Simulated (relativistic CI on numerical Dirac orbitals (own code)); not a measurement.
**Calculated levels, Rn¹⁴⁺**

Calculated at this level of theory: Dirac-Coulomb-Breit CI, KLI orbitals optimised for each configuration, QED by a radiative potential, unscaled Slater integrals (own radial code, finite nucleus).

Configuration list (outside the closed core [Kr] 4d10 4f14): 5s²5p⁶5d⁴, 5s²5p⁶5d³5f, 5s²5p⁵5d⁵, 5s²5p⁶5d³6s, 5s²5p⁶5d³6p, 5s²5p⁶5d³5g, 5s5p⁶5d⁵, 5s²5p⁵5d⁴5f, 5s²5p⁶5d²5f6s, 5s²5p⁶5d²6s6p, 5s²5p⁶5d³6d, 5s²5p⁵5d⁴5g, 5s²5p⁶5d³7s, 5s5p⁶5d⁴5f, 5s²5p⁵5d⁴6s, 5s²5p⁶5d³7p, 5s²5p⁶5d³6f, 5s²5p⁶5d³8s, 5s²5p⁶5d²5f², 5s²5p⁶5d5f³, 5s²5p⁶5d5f²6s, 5s²5p⁶5d5f²6p, 5s²5p⁶5d5f²5g, 5s²5p⁶5d²6s², 5s²5p⁶5d5f6s², 5s²5p⁶5d6s²6p, 5s²5p⁶5d5g6s², 5s²5p⁶5d²6p², 5s²5p⁶5d5f6p², 5s²5p⁶5d6s6p², 5s²5p⁶5d6p³, 5s²5p⁶5d5g6p², 5p⁶5d⁶, 5p⁵5d⁷. Double excitations out of closed p, d and f shells are left out; levels of such configurations are missing from the list, as are those of other unlisted configurations, and high levels can miss mixing partners. These lack a partner that the ground configuration has and come out too high: 5s²5p⁵5d⁴5f, 5s²5p⁶5d³6d, 5s²5p⁵5d⁴5g, 5s²5p⁶5d³7s, 5s5p⁶5d⁴5f.

The lowest level is 5s²5p⁶5d⁴ ³P0, with 52 % of that term; Hund's rules for 5s²5p⁶5d⁴ give ⁵D with J = 0, of which the calculation keeps J, while another term leads.

```
No.  Configuration  Term  J  E (cm⁻¹)    %  Next component (%)          jj configuration (%)
  1      5s²5p⁶5d⁴    ³P  0         0   52               38 ⁵D                  5d3/2^4 (93)
  2      5s²5p⁶5d⁴    ⁵D  1     30816   69               29 ³P            5d3/2^3 5d5/2 (93)
  3      5s²5p⁶5d⁴    ⁵D  2     47098   67                9 ³D            5d3/2^3 5d5/2 (67)
  4      5s²5p⁶5d⁴    ³F  4     51013   30               21 ³H            5d3/2^3 5d5/2 (92)
  5      5s²5p⁶5d⁴    ⁵D  3     54076   45               23 ³F            5d3/2^3 5d5/2 (72)
  6      5s²5p⁶5d⁴    ⁵D  0     78220   57               23 ³P          5d3/2^2 5d5/2^2 (90)
  7      5s²5p⁶5d⁴    ⁵D  4     81552   42               40 ³H          5d3/2^2 5d5/2^2 (89)
  8      5s²5p⁶5d⁴    ³F  2     84637   34               23 ⁵D          5d3/2^2 5d5/2^2 (73)
  9      5s²5p⁶5d⁴    ³G  3     85220   49               35 ⁵D          5d3/2^2 5d5/2^2 (73)
 10      5s²5p⁶5d⁴    ³H  5     92167   69               29 ³G          5d3/2^2 5d5/2^2 (98)
 11      5s²5p⁶5d⁴    ³P  1     96142   52               30 ³D          5d3/2^2 5d5/2^2 (87)
 12      5s²5p⁶5d⁴    ³H  6     97476   55               44 ¹I          5d3/2^2 5d5/2^2 (96)
 13      5s²5p⁶5d⁴    ³G  4    104048   60               33 ¹G          5d3/2^2 5d5/2^2 (94)
 14      5s²5p⁶5d⁴    ³F  3    105060   42               33 ³D          5d3/2^2 5d5/2^2 (88)
 15      5s²5p⁶5d⁴    ³D  2    105781   38               29 ³P          5d3/2^2 5d5/2^2 (91)
 16      5s²5p⁶5d⁴    ³F  4    123037   45               28 ⁵D            5d3/2 5d5/2^3 (53)
 17      5s²5p⁶5d⁴    ³F  2    125463   39               30 ³P          5d3/2^2 5d5/2^2 (81)
 18      5s²5p⁶5d⁴    ³F  3    132811   47               18 ³G            5d3/2 5d5/2^3 (89)
 19      5s²5p⁶5d⁴    ³F  4    138988   41               38 ¹G          5d3/2^2 5d5/2^2 (61)
 20      5s²5p⁶5d⁴    ³G  5    140271   69               29 ³H            5d3/2 5d5/2^3 (98)
 21      5s²5p⁶5d⁴    ³D  1    140645   64               22 ³P            5d3/2 5d5/2^3 (90)
 22      5s²5p⁶5d⁴    ¹I  6    142721   55               44 ³H            5d3/2 5d5/2^3 (96)
 23      5s²5p⁶5d⁴    ³P  2    144714   56               20 ³D          5d3/2^2 5d5/2^2 (68)
 24      5s²5p⁶5d⁴    ¹S  0    153032   50               48 ³P            5d3/2 5d5/2^3 (76)
 25      5s²5p⁶5d⁴    ³F  2    156172   59               33 ³P            5d3/2 5d5/2^3 (68)
 26      5s²5p⁶5d⁴    ¹F  3    157167   42               31 ³D            5d3/2 5d5/2^3 (93)
 27      5s²5p⁶5d⁴    ³F  3    177943   69               27 ¹F            5d3/2 5d5/2^3 (98)
 28      5s²5p⁶5d⁴    ³P  1    178429   93                4 ³D            5d3/2 5d5/2^3 (95)
 29      5s²5p⁶5d⁴    ¹S  0    179726   50               45 ³P          5d3/2^2 5d5/2^2 (61)
 30      5s²5p⁶5d⁴    ¹G  4    181695   77               15 ³F            5d3/2 5d5/2^3 (82)
 31      5s²5p⁶5d⁴    ¹D  2    184410   58               26 ³P            5d3/2 5d5/2^3 (54)
 32      5s²5p⁶5d⁴    ³F  4    193251   54               20 ¹G                  5d5/2^4 (82)
 33      5s²5p⁶5d⁴    ¹D  2    215162   60               17 ³D                  5d5/2^4 (60)
 34      5s²5p⁶5d⁴    ¹S  0    257871   69               29 ³P                  5d5/2^4 (70)
 35      5d³(4F)6s    ⁵F  1    574873   66               27 ³D               5d3/2^3 6s (88)
 36      5d³(4F)6s    ⁵F  2    580914   41               21 ³D               5d3/2^3 6s (88)
 37      5d³(4F)6s    ⁵F  3    610648   78               10 ³F         5d3/2^2 5d5/2 6s (93)
 38      5d³(4F)6s    ⁵F  2    614783   47               19 ³F         5d3/2^2 5d5/2 6s (87)
 39      5d³(4P)6s    ⁵P  1    623568   50               34 ³P         5d3/2^2 5d5/2 6s (94)
 40      5d³(4F)6s    ⁵F  4    624343   56               29 ³G         5d3/2^2 5d5/2 6s (81)
 41      5d³(4F)6s    ³F  2    625238   44               34 ⁵P         5d3/2^2 5d5/2 6s (99)
 42      5d³(2G)6s    ³G  5    629733   43               29 ⁵F         5d3/2^2 5d5/2 6s (89)
 43      5d³(2G)6s    ³G  3    632880   48               43 ³F         5d3/2^2 5d5/2 6s (93)
 44      5d³(4P)6s    ³P  1    634657   33               33 ¹P         5d3/2^2 5d5/2 6s (90)
 45      5d³(2H)6s    ³H  4    636453   43               30 ¹G         5d3/2^2 5d5/2 6s (96)
 46      5d³(2P)6s    ³P  0    638658   99                             5d3/2^2 5d5/2 6s (99)
 47      5d³(4P)6s    ⁵P  3    652946   72               18 ³D         5d3/2^2 5d5/2 6s (63)
 48     5p⁵5d⁵(6S)   ⁷P°  4    661303   53              31 ⁵D°            5p3/2^3 5d5/2 (51)
 49      5d³(4F)6s    ⁵F  4    662825   37               31 ³G         5d3/2 5d5/2^2 6s (81)
 50      5d³(4P)6s    ³P  2    666073   42               21 ³F         5d3/2^2 5d5/2 6s (77)
 51      5d³(4F)6s    ⁵F  5    666326   50               38 ³H         5d3/2 5d5/2^2 6s (82)
 52      5d³(4F)6s    ³F  3    667456   44               40 ³G         5d3/2 5d5/2^2 6s (93)
 53      5d³(2D)6s    ³D  2    675070   37               29 ⁵P         5d3/2 5d5/2^2 6s (94)
 54      5d³(4F)6s    ³F  4    675777   52               39 ³H         5d3/2 5d5/2^2 6s (97)
 55      5d³(2P)6s    ³P  1    676035   42               27 ⁵P         5d3/2 5d5/2^2 6s (95)
 56      5d³(4P)6s    ³P  1    682574   55               26 ³D         5d3/2 5d5/2^2 6s (96)
 57     5p⁵5d⁵(4P)   ³P°  2    683418   23              22 ⁵P°            5p3/2^3 5d5/2 (83)
 58      5d³(2H)6s    ³H  6    683802  100                            5d3/2 5d5/2^2 6s (100)
 59      5d³(4P)6s    ³P  0    685347   99                             5d3/2 5d5/2^2 6s (99)
 60      5d³(2D)6s    ³D  3    686859   63               23 ³F         5d3/2 5d5/2^2 6s (68)
 61      5d³(2H)6s    ¹H  5    690549   61               36 ³H         5d3/2 5d5/2^2 6s (97)
 62      5d³(2F)6s    ³F  2    692146   30               26 ¹D         5d3/2 5d5/2^2 6s (78)
 63      5d³(2F)6s    ³F  3    692670   46               37 ³D         5d3/2 5d5/2^2 6s (91)
 64     5p⁵5d⁵(4P)   ⁵P°  3    693022   39              32 ⁷P°            5p3/2^3 5d5/2 (48)
 65      5d³(2F)6s    ³F  4    697836   85                8 ³G         5d3/2 5d5/2^2 6s (96)
 66      5d³(2F)6s    ³F  2    698275   34               33 ¹D         5d3/2 5d5/2^2 6s (94)
 67     5p⁵5d⁵(6S)   ⁷P°  4    699378   28              19 ³F°  5p3/2^3 5d3/2^3 5d5/2^2 (37)
 68      5d³(2F)6s    ¹F  3    704319   70               16 ³F         5d3/2 5d5/2^2 6s (90)
 69     5p⁵5d⁵(2F)   ³D°  1    705437   27              24 ⁵F°            5p3/2^3 5d5/2 (48)
 70     5p⁵5d⁵(4G)   ⁵G°  3    712333   23              23 ³F°  5p3/2^3 5d3/2^3 5d5/2^2 (64)
```

Energies count from the lowest computed level; ° marks odd parity. Percentages are summed over parent terms; the parents shown are those of the largest component, closed shells are left out there. Filled j subshells are mostly left out of the jj labels.

The mean weight of the leading LS term, summed over parents, in these 70 levels is 53 %, and that of the leading jj configuration (from the same eigenvectors) 83 %, so jj coupling describes them better and the LS labels are nominal.

At this charge energies of transitions that change n are usually good to better than 1 %, and those within a shell (Δn = 0) to a few per cent. Terms inside the open d or f shell come out 10 to 20 % too wide with unscaled integrals. Levels and lines within the n = 5 or 6 shells can be off by up to 10 % or somewhat more, and those that change n by about 2 %, since core polarisation is missing.

LS names give the leading component of a level, which can be under half, so a name can repeat, a term be missing and a line seem to break the LS rules.

Time and hardware: the calculation behind this took 19 s of wall time on one thread of Arm Neoverse V1. The host was shared with other jobs, which can slow a run.
